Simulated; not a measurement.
Results of a calculation; reference values are marked as such.
Q: Species: Po III. Configuration: [Hg] 6p2. Code: a radial shooting solver on a logarithmic mesh with Libxc functionals. Model: Dirac Kohn-Sham, PBE, spin-unpolarised, spherical densities, finite nucleus; open shells are shared between the two j in proportion to 2j + 1; Fermi nuclear charge, rms radius 5.5628 fm. Some entries of the table are withheld. Estimate them.

orbital,occ.,eigenvalue (Ry),r(max) (bohr)
1s1/2,2,-6839.304,0.009480
2s1/2,2,(1),0.05549
2p1/2,2,-1187.249,0.04041
2p3/2,4,-1006.728,0.04836
3s1/2,2,-300.5836,0.1562
3p1/2,2,-279.0900,0.1453
3p3/2,4,-238.5330,0.1612
3d3/2,4,-203.2025,0.1250
3d5/2,6,-194.6370,0.1293
4s1/2,2,-70.93222,0.3501
4p1/2,2,(2),(3)
4p3/2,4,(4),(5)
4d3/2,4,-36.10940,(6)
4d5/2,6,-34.23161,(7)
4f5/2,6,-14.27680,0.3325
5s1/2,2,-13.92805,0.7543
4f7/2,8,-13.83741,0.3369
5p1/2,2,-10.60968,0.7870
5p3/2,4,-8.61552,0.8622
5d3/2,4,-3.92641,0.9813
5d5/2,6,-3.67165,1.010
6s1/2,2,-2.48866,1.763
6p1/2,0.666667,-1.72831,(8)
6p3/2,1.33333,-1.49170,(9)

A: 
(1) 2s1/2 eigenvalue (Ry): -1234.441
(2) 4p1/2 eigenvalue (Ry): -61.51563
(3) 4p1/2 r(max) (bohr): 0.3472
(4) 4p3/2 eigenvalue (Ry): -51.45417
(5) 4p3/2 r(max) (bohr): 0.3793
(6) 4d3/2 r(max) (bohr): 0.3696
(7) 4d5/2 r(max) (bohr): 0.3793
(8) 6p1/2 r(max) (bohr): 2.010
(9) 6p3/2 r(max) (bohr): 2.237

Cost: the run behind this took 0.24 s on one thread (processor not recorded).
